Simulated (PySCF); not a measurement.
Job file and geometry (Å, from GFN2-xTB) of an NMR shielding run on SMILES [SiH3]N[SiH]1C[SiH2]C1, C₂H₁₁NSi₃, PySCF 2.14.0, density-fitted response routines, GIAO PBE0/pcSseg-1 NMR shielding, non-relativistic, gas phase; density fitting, a coarse starting grid and PySCF grid level 2 are the driver's defaults:

```
$ OMP_NUM_THREADS=1 python probes_run.py task.json out

{"job": {"kind": "nmr", "xc": "PBE0", "basis": "pcSseg-1"}, "charge": 0, "multiplicity": 1}
Si     2.315700    -0.608279     0.878245
N      1.639623     0.587296    -0.172215
Si    -0.024764     0.833590    -0.595319
C     -0.987145    -0.807055    -0.820521
Si    -2.010797    -0.494185     0.767606
C     -1.157010     1.215246     0.905904
H      2.292267    -1.931088     0.241475
H      1.545899    -0.650268     2.122387
H      3.698522    -0.188216     1.115128
H      2.293534     1.216654    -0.602606
H     -0.018168     1.794157    -1.703757
H     -0.371681    -1.701833    -0.800938
H     -1.582380    -0.856022    -1.728389
H     -1.712035    -1.411964     1.871244
H     -3.463034    -0.439130     0.562319
H     -1.829304     2.056070     0.756920
H     -0.636225     1.397056     1.842071
```

Q: Write the output of this run.

A: 
```
coarse grid: 14928 points
cycle   1  E = -1005.4026340465  dE =  3.521e-01  |g| = 6.250e-01  |ddm| = 3.737e+00
cycle   2  E = -1005.3306004427  dE =  7.203e-02  |g| = 8.152e-01  |ddm| = 1.263e+00
cycle   3  E = -1005.4928530445  dE = -1.623e-01  |g| = 6.656e-02  |ddm| = 8.185e-01
cycle   4  E = -1005.4936915777  dE = -8.385e-04  |g| = 3.262e-02  |ddm| = 9.670e-02
cycle   5  E = -1005.4939328490  dE = -2.413e-04  |g| = 7.934e-03  |ddm| = 3.446e-02
cycle   6  E = -1005.4939479693  dE = -1.512e-05  |g| = 1.404e-03  |ddm| = 9.864e-03
cycle   7  E = -1005.4939485063  dE = -5.370e-07  |g| = 2.049e-04  |ddm| = 1.911e-03
final grid: 128280 points
cycle   8  E = -1005.5247193769  dE = -1.993e-05  |g| = 7.288e-03  |ddm| = 2.007e-02
cycle   9  E = -1005.5247089169  dE =  1.046e-05  |g| = 9.833e-03  |ddm| = 1.487e-02
cycle  10  E = -1005.5247320535  dE = -2.314e-05  |g| = 5.221e-04  |ddm| = 8.674e-03
cycle  11  E = -1005.5247320938  dE = -4.029e-08  |g| = 2.757e-04  |ddm| = 6.768e-04
cycle  12  E = -1005.5247321112  dE = -1.736e-08  |g| = 3.787e-05  |ddm| = 2.724e-04
cycle  13  E = -1005.5247321115  dE = -3.411e-10  |g| = 1.386e-05  |ddm| = 5.671e-05
converged SCF energy = -1005.5247321115

GIAO shielding tensors (ppm)
atom      isotropic    diamagn.    paramagn.     s11        s22        s33       span
  0 Si     410.126     880.046    -469.920    368.034    395.789    466.555     98.521
  1 N      254.173     325.038     -70.866    232.339    245.365    284.814     52.475
  2 Si     351.128     880.897    -529.768    301.790    368.461    383.133     81.343
  3 C      183.432     259.902     -76.470    154.344    193.029    202.924     48.581
  4 Si     395.365     880.974    -485.608    365.008    390.051    431.037     66.029
  5 C      180.609     260.397     -79.788    150.022    188.530    203.276     53.255
  6 H       26.796      29.849      -3.054     23.206     25.078     32.103      8.897
  7 H       26.837      30.616      -3.778     23.160     26.262     31.090      7.930
  8 H       26.983      28.544      -1.561     23.486     25.002     32.461      8.975
  9 H       31.181      31.363      -0.182     22.069     27.733     43.741     21.672
 10 H       26.277      30.084      -3.807     22.487     24.765     31.578      9.091
 11 H       30.730      33.591      -2.861     26.406     28.559     37.225     10.819
 12 H       30.836      31.527      -0.692     26.659     27.936     37.912     11.254
 13 H       26.911      29.959      -3.049     24.329     24.607     31.796      7.468
 14 H       27.020      29.406      -2.386     24.025     24.534     32.501      8.476
 15 H       30.852      31.067      -0.215     26.670     28.152     37.734     11.065
 16 H       30.839      32.668      -1.829     26.995     28.321     37.200     10.205
```

Size and cost of the density-fitted run: 178 basis functions, 77 s wall time (66 s CPU) on 1 thread of an Intel Xeon, shared host; peak memory 0.87 GiB.
